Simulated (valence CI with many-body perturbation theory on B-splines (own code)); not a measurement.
## Valence orbitals of Bh⁵⁶⁺

Calculated by valence CI with perturbative core correlation (CI+MBPT): five valence electrons over a frozen Dirac-Fock core [Kr] 4d10, a basis of 7 s, 7 p, 7 d, 7 f, 4 g, 2 h functions for each j, with the one-electron correlation potential Σ1 (screened to all orders), the two-electron term Σ2, the three-electron term Σ3, Breit, model QED; selected single and double excitations, second order for the rest, scaled by the run's own slope (own B-spline code, finite nucleus).

No measured spectrum was set against this ion. As an estimate, large intervals hold to a few tenths of a per cent, small ones and those within an open d or f shell to about a per cent. Among the levels kept, up to 940 cm⁻¹ of a level comes from second order outside the variational space, and about a tenth of that is noise between levels of different J, which matters for small intervals. Only levels of the ground parity were solved; by the run's estimate the other parity begins above the list, which can be wrong where configurations are misplaced. The start configuration was taken from a lighter ion of the sequence.

These are the spectroscopic orbitals of the CI (the correlating ones are not listed), shaped by the core and the other valence electrons. h is the expectation value of the core's Dirac-Fock operator, without the valence repulsion; Σ1 is computed up to l = 3 at one energy for each symmetry, that of its lowest orbital but kept below the first core excitation, so for empty shells it is not the orbital's own correlation shift; Breit and QED include the response of the core.

```csv
Orbital,h (hartree),Σ1 (cm⁻¹),Breit (cm⁻¹),QED (cm⁻¹),⟨r⟩ (bohr)
5s1/2,-111.27,-22538,24507,17608,0.4275
6s1/2,-71.455,-7881,12131,8926,0.6673
7s1/2,-49.867,-3968,6924,5227,0.9573
5p1/2,-107.41,-22397,36744,3342,0.4297
6p1/2,-69.415,-8190,19081,1772,0.6717
7p1/2,-48.645,-4155,10789,1044,0.9670
5p3/2,-97.369,-15193,15950,3559,0.4776
6p3/2,-64.176,-6424,8689,1966,0.7286
7p3/2,-45.551,-3437,6072,1183,1.034
5d3/2,-91.649,-16637,13858,-638,0.4772
6d3/2,-61.064,-7123,7789,-335,0.7360
7d3/2,-43.673,-3844,4734,-197,1.050
5d5/2,-89.77,-15284,9250,60.0,0.4886
6d5/2,-60.053,-6619,5148,52.4,0.7494
7d5/2,-43.064,-3584,3201,38.1,1.065
4f5/2,-137.95,-33351,12970,-2707,0.2404
5f5/2,-83.313,-17210,5842,-912,0.4729
4f7/2,-136.58,-31582,5085,-1733,0.2444
5f7/2,-82.739,-16458,2622,-542,0.4771
5g7/2,-77.065,,372,-393,0.4455
5g9/2,-76.875,,-852,-243,0.4475
```

Among the shells of the start configuration 4f5, Σ1 is largest in size for 4f5/2, where it is 0.11 % of h.

Lowest root of each symmetry, sizes in configuration state functions:

```
   J  Parity  Roots  Reference  Variational  Second order  Change by selected CI (cm⁻¹)  Change by second order (cm⁻¹)
 1/2     odd     10         47        26540         11829                        -11908                            -21
 3/2     odd     21         88        26587         45361                        -11454                           -286
 5/2     odd     27        114        25283        198750                        -12238                           -347
 7/2     odd     30        125        24232        393908                        -10714                           -575
 9/2     odd     29        121        23796         89380                        -11017                           -928
11/2     odd     26        106        23490         82550                        -11172                           -769
13/2     odd     20         81        23358         68502                        -10940                           -744
15/2     odd     16         59        24623         49429                        -10563                           -479
17/2     odd      9         36        24331         31172                         -9900                           -157
19/2     odd      5         20        24436         14297                        -10070                            -51
21/2     odd      3          9        21131          3910                         -9867                             -4
23/2     odd      1          3        10603          4080                         -9725                             -6
```

The run behind this took 6.1 min of wall time on one thread of Intel Xeon at 2.3 GHz. The host was shared with other jobs.
